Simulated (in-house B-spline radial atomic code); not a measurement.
## Db IX (Db8+): [Ar] (3d3/2)4 (3d5/2)5 4s2 4p6 4d10 4f14 5s2 5p6 5d10 5f12 6s2 6p6 (with a hole in an inner shell)

All numbers are computed (Dirac-Hartree-Fock, average of the jj configuration; Fermi nucleus of rms radius 5.95995 fm) with an all-electron radial atomic-structure program (B-spline basis), not measured.

Effective charges: Z_r = [3n² - l(l+1)]/(2<r>) from the radius, Z_e = n√(-2ε) from the energy, and Slater's rules. Values are occupation-weighted means over j. An effective charge above Z reflects the relativistic contraction of the inner shells.

| shell | electrons | ε (eV) | <r> (bohr) | Z_r | Z_e | Slater |
| --- | --- | --- | --- | --- | --- | --- |
| 1s | 2 | -162300 | 0.01106 | 135.62 | 109.22 | 104.70 |
| 2s | 2 | -32405 | 0.04545 | 132.03 | 97.61 | 100.85 |
| 2p | 6 | -26346 | 0.04405 | 113.51 | 88.01 | 100.85 |
| 3s | 2 | -8763.6 | 0.1191 | 113.33 | 76.14 | 93.75 |
| 3p | 6 | -7080 | 0.1252 | 99.84 | 68.43 | 93.75 |
| 3d | 9 | -5586.4 | 0.1169 | 89.79 | 60.79 | 84.20 |
| 4s | 2 | -2563 | 0.2554 | 93.97 | 54.90 | 78.10 |
| 4p | 6 | -1997.5 | 0.2775 | 82.87 | 48.47 | 78.10 |
| 4d | 10 | -1428.2 | 0.2889 | 72.70 | 40.98 | 66.85 |
| 4f | 14 | -926.75 | 0.2762 | 65.17 | 33.01 | 55.45 |
| 5s | 2 | -730.18 | 0.514 | 72.96 | 36.63 | 48.35 |
| 5p | 6 | -539.6 | 0.5777 | 63.18 | 31.49 | 48.35 |
| 5d | 10 | -335.59 | 0.6621 | 52.10 | 24.83 | 34.85 |
| 6s | 2 | -212.55 | 1.066 | 50.68 | 23.71 | 18.05 |
| 5f | 12 | -156.69 | 0.8114 | 38.82 | 16.97 | 24.15 |
| 6p | 6 | -155.41 | 1.253 | 42.31 | 20.28 | 18.05 |

The least bound orbital is 6p3/2 at -145 eV, and it is also the most diffuse (<r> = 1.313 bohr). The part-filled 3d shell lies below the filled 6p shell in orbital energy.

For the 1s electron the small component carries 17.5 % of the norm, the zero-frequency Breit interaction raises the level by 823.5 eV, self-energy by 616.3 eV, and vacuum polarisation lowers it by 191 eV.

Run time: the run behind this took 0.76 s of wall time on one thread (processor not recorded).
